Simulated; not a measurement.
`O[SiH2]C(F)Br` + `OCS` → `O[SiH2]OCS` + `FCBr`  (ligand exchange at the Si–C bond)

Gas-phase electronic energies from the program, PBE0-D4/def2-TZVP geometries. CCSD(T)/CBS adds triple-zeta CCSD(T) − MP2 to the extrapolated MP2 energy (def2 sets, frozen cores). For Br outer-core shells are correlated without core-valence functions, which leaves a few kJ/mol of doubt a bond. Scalar relativity is left out up to krypton. Each species was taken in one conformer, which may not be the lowest.

`O[SiH2]C(F)Br`:

Z-matrix (Å, degrees):
```
Si
C 1 1.904
O 1 1.635 2 110.9
H 1 1.488 2 105.6 3 -121.7
H 1 1.477 2 108.9 3 118.5
Br 2 1.947 1 109.9 3 -58.9
F 2 1.374 1 109.8 3 61.1
H 2 1.092 1 114.8 3 -176.9
H 3 0.958 1 118.4 2 -56.2
```

`OCS`:

Cartesian coordinates in Å:
```
O -0.149 0.014 -1.234
C -0.330 0.026 0.159
S 1.021 0.889 0.963
H -0.870 -0.490 -1.626
H -1.227 0.585 0.455
H -0.404 -0.987 0.567
H 1.959 -0.038 0.715
```

`O[SiH2]OCS`:

Cartesian coordinates in Å:
```
O 0.823 -0.804 -1.821
Si 0.702 -1.243 -0.251
O 0.662 0.040 0.793
C -0.498 0.750 1.077
S -1.312 1.502 -0.370
H 0.102 -0.256 -2.144
H 1.930 -1.992 0.068
H -0.539 -2.030 -0.008
H -1.275 0.109 1.510
H -0.256 1.537 1.790
H -0.338 2.387 -0.641
```

`FCBr`:

Z-matrix (Å, degrees):
```
C
F 1 1.352
Br 1 1.935 2 110.7
H 1 1.088 2 109.8 3 117.8
H 1 1.088 2 109.8 3 -117.8
```

```
        species  HF/def2-TZVPP energy (Eh)
`O[SiH2]C(F)Br`                -3075.98885
          `OCS`                 -512.63588
   `O[SiH2]OCS`                 -877.74682
         `FCBr`                -2710.93507
```

Work out ΔE.

ΔE = (-877.74682) + (-2710.93507) − (-3075.98885) − (-512.63588) = -0.05716 Eh = -35.9 kcal/mol. CCSD(T)/CBS gives -32.6 kcal/mol.

Largest T1 diagnostic among the species: 0.012.

In def2-TZVPP, CCSD(T) changes the Hartree–Fock value by +2.5 kcal/mol (the triples alone add +0.1 kcal/mol) and MP2 changes it by +1.7 kcal/mol. From PBE to PBE0 (25 % exact exchange), in def2-TZVPP and without D4, ΔE moves by −1.0 kcal/mol.

Wall-clock times of runs on species here (5 to 11 atoms): PBE0-D4/def2-TZVPP single point (4 runs), 0.85 to 3.6 s each on 2 to 4 threads; PBE0-D4/def2-TZVP relaxation (4 runs), 6.5 to 45 s each on 2 to 4 threads; PBE0-D4/def2-TZVP vibrational analysis (2 runs), 14 to 35 s each on 2 threads; CCSD(T)/def2-TZVPP single point (4 runs), 4.7 s to 4.1 min each on 2 to 4 threads. They ran on various Arm Neoverse and Intel Xeon processors (where recorded). Some hosts were shared, and the program was a development build.
